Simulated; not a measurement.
Method: B3LYP-D3(BJ)/def2-TZVP. No frequencies were computed at this level; a stability line speaks of the orbitals, not of the geometry.

Input:
```yaml
crystal:
  periodic: [false, false, false]
  atoms:
    - { symbol: B, position_ang: [-1.419823, -0.392323, -0.009134] }
    - { symbol: C, position_ang: [-0.322029, 0.632262, 0.173815] }
    - { symbol: B, position_ang: [1.017664, 0.309501, -0.112707] }
    - { symbol: O, position_ang: [2.194565, -0.056716, -0.487144] }
    - { symbol: H, position_ang: [-1.168577, -1.47454, -0.39455] }
    - { symbol: H, position_ang: [-2.531306, -0.119202, 0.247291] }
    - { symbol: H, position_ang: [-0.605572, 1.613222, 0.527865] }
    - { symbol: H, position_ang: [2.835075, -0.512202, 0.054564] }
basis:
  gaussian: { orbitals: def2-tzvp }
hamiltonian:
  xc: b3lyp
  dispersion: d3bj
relax:
  max_steps: 150
```

Output:

```
WARN dft: RAYON_NUM_THREADS=2 ignored (pool sized by the plan → 2); use --threads N
Functional definition: B3LYP
845 factors; their error is unknown
mean field evaluation 1: about -4492.3862 eV, gradient 7.4e1 eV
mean field evaluation 2: about -4478.6822 eV, gradient 9.9e1 eV
mean field evaluation 4: about -4503.5706 eV, gradient 8.7e0 eV
mean field evaluation 8: about -4503.7523 eV, gradient 1.3e-1 eV
mean field evaluation 16: about -4503.7516 eV, gradient 4.4e-5 eV
mean field -4503.75164449 eV, -165.5098201824 hartree, gradient 4.4e-5 eV, S^2 0.000000; 0 other end points of the search recorded, 0 dependent functions left out
reference -4503.75189108 eV, -165.5098292444 hartree; 14, 14 occupied and 134, 134 virtual orbitals, 845 factors
relax step   1: F+E_penalty+E_count = -4503.96835482 eV  Δ(F+E_penalty+E_count) = +0.000e0 eV  max|allowed force component| = 1.135e0 eV/Å  Δτ_max = 0.0000 Å  (27 SCF iters, accepted)
these checks for a lower state are left out or cut short: starts, cluster_reference, orbital_swaps, neighbouring_geometries, increment
845 factors; their error is unknown
mean field -4503.77672948 eV, -165.5107420388 hartree, gradient 2.3e-5 eV, S^2 0.000000; 0 other end points of the search recorded, 0 dependent functions left out
reference -4503.77697625 eV, -165.5107511074 hartree; 14, 14 occupied and 134, 134 virtual orbitals, 845 factors
relax step   2: F+E_penalty+E_count = -4503.99393496 eV  Δ(F+E_penalty+E_count) = -2.558e-2 eV  max|allowed force component| = 7.619e-1 eV/Å  Δτ_max = 0.0832 Å  (31 SCF iters, accepted)
these checks for a lower state are left out or cut short: starts, cluster_reference, orbital_swaps, neighbouring_geometries, increment
845 factors; their error is unknown
mean field -4503.77629412 eV, -165.5107260397 hartree, gradient 1.1e-5 eV, S^2 0.000000; 0 other end points of the search recorded, 0 dependent functions left out
reference -4503.77654253 eV, -165.5107351687 hartree; 14, 14 occupied and 134, 134 virtual orbitals, 845 factors
relax step   3: F+E_penalty+E_count = -4503.99375588 eV  Δ(F+E_penalty+E_count) = +1.791e-4 eV  max|allowed force component| = 9.648e-1 eV/Å  Δτ_max = 0.1258 Å  (32 SCF iters, rejected (line search))
these checks for a lower state are left out or cut short: starts, cluster_reference, orbital_swaps, neighbouring_geometries, increment
845 factors; their error is unknown
mean field evaluation 32: about -4503.7778 eV, gradient 3.3e0 eV
mean field -4503.80471698 eV, -165.5117705605 hartree, gradient 2.4e-5 eV, S^2 0.000000; 0 other end points of the search recorded, 0 dependent functions left out
reference -4503.80496341 eV, -165.5117796168 hartree; 14, 14 occupied and 134, 134 virtual orbitals, 845 factors
relax step   4: F+E_penalty+E_count = -4504.02286727 eV  Δ(F+E_penalty+E_count) = -2.893e-2 eV  max|allowed force component| = 4.475e-1 eV/Å  Δτ_max = 0.0629 Å  (31 SCF iters, accepted)
these checks for a lower state are left out or cut short: starts, cluster_reference, orbital_swaps, neighbouring_geometries, increment
845 factors; their error is unknown
mean field -4503.82343294 eV, -165.5124583592 hartree, gradient 2.6e-5 eV, S^2 0.000000; 0 other end points of the search recorded, 0 dependent functions left out
reference -4503.82367814 eV, -165.5124673704 hartree; 14, 14 occupied and 134, 134 virtual orbitals, 845 factors
relax step   5: F+E_penalty+E_count = -4504.04332696 eV  Δ(F+E_penalty+E_count) = -2.046e-2 eV  max|allowed force component| = 1.229e-1 eV/Å  Δτ_max = 0.1000 Å  (31 SCF iters, accepted)
these checks for a lower state are left out or cut short: starts, cluster_reference, orbital_swaps, neighbouring_geometries, increment
845 factors; their error is unknown
mean field -4503.83043396 eV, -165.5127156422 hartree, gradient 2.7e-5 eV, S^2 0.000000; 0 other end points of the search recorded, 0 dependent functions left out
reference -4503.83067794 eV, -165.5127246081 hartree; 14, 14 occupied and 134, 134 virtual orbitals, 845 factors
relax step   6: F+E_penalty+E_count = -4504.05169480 eV  Δ(F+E_penalty+E_count) = -8.368e-3 eV  max|allowed force component| = 4.867e-2 eV/Å  Δτ_max = 0.0825 Å  (31 SCF iters, accepted)
these checks for a lower state are left out or cut short: starts, cluster_reference, orbital_swaps, neighbouring_geometries, increment
845 factors; their error is unknown
mean field -4503.83300846 eV, -165.5128102534 hartree, gradient 7.8e-6 eV, S^2 0.000000; 0 other end points of the search recorded, 0 dependent functions left out
reference -4503.83325138 eV, -165.5128191804 hartree; 14, 14 occupied and 134, 134 virtual orbitals, 845 factors
relax step   7: F+E_penalty+E_count = -4504.05523950 eV  Δ(F+E_penalty+E_count) = -3.545e-3 eV  max|allowed force component| = 1.083e-1 eV/Å  Δτ_max = 0.0573 Å  (31 SCF iters, accepted)
these checks for a lower state are left out or cut short: starts, cluster_reference, orbital_swaps, neighbouring_geometries, increment
845 factors; their error is unknown
mean field evaluation 64: about -4503.8340 eV, gradient 4.3e-3 eV
mean field -4503.83397015 eV, -165.5128455945 hartree, gradient 8.3e-6 eV, S^2 0.000000; 0 other end points of the search recorded, 0 dependent functions left out
reference -4503.83421202 eV, -165.5128544831 hartree; 14, 14 occupied and 134, 134 virtual orbitals, 845 factors
relax step   8: F+E_penalty+E_count = -4504.05721836 eV  Δ(F+E_penalty+E_count) = -1.979e-3 eV  max|allowed force component| = 1.112e-1 eV/Å  Δτ_max = 0.1138 Å  (32 SCF iters, accepted)
these checks for a lower state are left out or cut short: starts, cluster_reference, orbital_swaps, neighbouring_geometries, increment
845 factors; their error is unknown
mean field -4503.83422337 eV, -165.5128549003 hartree, gradient 7.6e-6 eV, S^2 0.000000; 0 other end points of the search recorded, 0 dependent functions left out
reference -4503.83446523 eV, -165.5128637885 hartree; 14, 14 occupied and 134, 134 virtual orbitals, 845 factors
relax step   9: F+E_penalty+E_count = -4504.05745203 eV  Δ(F+E_penalty+E_count) = -2.337e-4 eV  max|allowed force component| = 1.108e-1 eV/Å  Δτ_max = 0.0265 Å  (32 SCF iters, accepted)
these checks for a lower state are left out or cut short: starts, cluster_reference, orbital_swaps, neighbouring_geometries, increment
845 factors; their error is unknown
mean field -4503.83487386 eV, -165.5128788053 hartree, gradient 7.8e-6 eV, S^2 0.000000; 0 other end points of the search recorded, 0 dependent functions left out
reference -4503.83511579 eV, -165.5128876960 hartree; 14, 14 occupied and 134, 134 virtual orbitals, 845 factors
relax step  10: F+E_penalty+E_count = -4504.05797177 eV  Δ(F+E_penalty+E_count) = -5.197e-4 eV  max|allowed force component| = 3.731e-2 eV/Å  Δτ_max = 0.0165 Å  (34 SCF iters, accepted)
these checks for a lower state are left out or cut short: starts, cluster_reference, orbital_swaps, neighbouring_geometries, increment
845 factors; their error is unknown
mean field -4503.83480604 eV, -165.5128763131 hartree, gradient 7.8e-6 eV, S^2 0.000000; 0 other end points of the search recorded, 0 dependent functions left out
reference -4503.83504779 eV, -165.5128851973 hartree; 14, 14 occupied and 134, 134 virtual orbitals, 845 factors
relax step  11: F+E_penalty+E_count = -4504.05801760 eV  Δ(F+E_penalty+E_count) = -4.583e-5 eV  max|allowed force component| = 2.868e-2 eV/Å  Δτ_max = 0.0179 Å  (32 SCF iters, accepted)
these checks for a lower state are left out or cut short: starts, cluster_reference, orbital_swaps, neighbouring_geometries, increment
845 factors; their error is unknown
mean field -4503.83484406 eV, -165.5128777105 hartree, gradient 7.8e-6 eV, S^2 0.000000; 0 other end points of the search recorded, 0 dependent functions left out
reference -4503.83508580 eV, -165.5128865941 hartree; 14, 14 occupied and 134, 134 virtual orbitals, 845 factors
relax step  12: F+E_penalty+E_count = -4504.05809165 eV  Δ(F+E_penalty+E_count) = -7.404e-5 eV  max|allowed force component| = 7.666e-3 eV/Å  Δτ_max = 0.0047 Å  (34 SCF iters, accepted)
845 factors; their error is unknown
mean field evaluation 96: about -4503.8363 eV, gradient 9.3e-5 eV
mean field -4503.83484406 eV, -165.5128777105 hartree, gradient 7.8e-6 eV, S^2 0.000000; 1 other end points of the search recorded, 0 dependent functions left out
reference -4503.83508580 eV, -165.5128865941 hartree; 14, 14 occupied and 134, 134 virtual orbitals, 845 factors
Total energy: -4504.05833338 eV, -165.5210907915 hartree
Atom 0 at    -1.257285    -0.356734    -0.000040 Å, force    -0.000382    -0.004370     0.002886 eV/Å
Atom 1 at    -0.351973     0.822133     0.215923 Å, force     0.001046    -0.001794     0.000070 eV/Å
Atom 2 at     0.906460     0.338906    -0.140639 Å, force    -0.005160     0.000181    -0.006725 eV/Å
Atom 3 at     2.030789    -0.192454    -0.551353 Å, force    -0.000313     0.003156     0.000604 eV/Å
Atom 4 at    -0.801139    -1.392511    -0.406443 Å, force    -0.001037     0.002271    -0.000246 eV/Å
Atom 5 at    -2.430168    -0.311844     0.223240 Å, force     0.000117     0.000346    -0.001682 eV/Å
Atom 6 at    -0.651663     1.791392     0.579916 Å, force    -0.001936     0.005827     0.002407 eV/Å
Atom 7 at     2.554976    -0.698887     0.079395 Å, force     0.007666    -0.005617     0.002687 eV/Å
Dipole moment:     0.704464    -0.054158     0.192712 e Å
```

Cost: roughly 60 core-seconds.
